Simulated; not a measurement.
Reaction (redistribution): `C#[C][Al]([F])[Cl]` + `[CH3][Nb]([F])([F])=[S]` → `C#[C][Al]([F])[F]` + `[CH3][Nb]([F])(=[S])[Cl]`

Computed with an electronic-structure code on PBE0-D4/def2-TZVP structures; ΔE is electronic, products minus reactants. CBS: MP2 limit from def2 TZ/QZ plus the TZ coupled-cluster correction, frozen cores. DFT in def2-TZVPP. def2 core potentials past Kr. For Nb outer-core shells are correlated without core-valence functions, which leaves a few kJ/mol of doubt a bond.

```
   level  ΔE (eV)
BHLYP-D4    -0.17
 r2SCAN0    -0.13
```

(1) What does CCSD(T)/CBS give? (Best estimate.)

Largest T1 diagnostic among the species: 0.023, so the coupled-cluster value is less sure than usual.

## Answers

(1) The program gave: -0.24 eV. The listed levels differ from it by 0.07, 0.11 eV.

In def2-TZVPP, CCSD(T) changes the Hartree–Fock value by −0.11 eV (the triples alone add −0.02 eV) and MP2 changes it by −0.25 eV. Leaving LDA and LC-ωPBE aside and taking each functional with its dispersion term where it has one, the values, not all of them listed here, spread over 0.15 eV, from PBE-QIDH to ωB97X-V. LDA lies −0.03 eV from PBE without D4. From r2SCAN to r2SCAN0 (25 % exact exchange), in def2-TZVPP and without D4, ΔE moves by −0.03 eV.

CCSD(T)/CBS has its own doubt, a few kJ/mol and more with outer-core shells, so smaller differences from it don't rank the levels.

Wall-clock times of runs on species here (6 to 8 atoms): PBE0-D4/def2-TZVPP single point (4 runs), 2.4 to 4 s each on 2 to 4 threads; LC-wPBE/def2-TZVPP single point, 3.1 s on 4 threads; PBE0-D4/def2-TZVP relaxation (4 runs), 14 to 27 s each on 2 to 4 threads; CCSD(T)/def2-TZVPP single point (4 runs), 38 s to 4.5 min each on 2 to 4 threads. The processor was Arm Neoverse V1 (where recorded). Some hosts were shared, and the program was a development build.
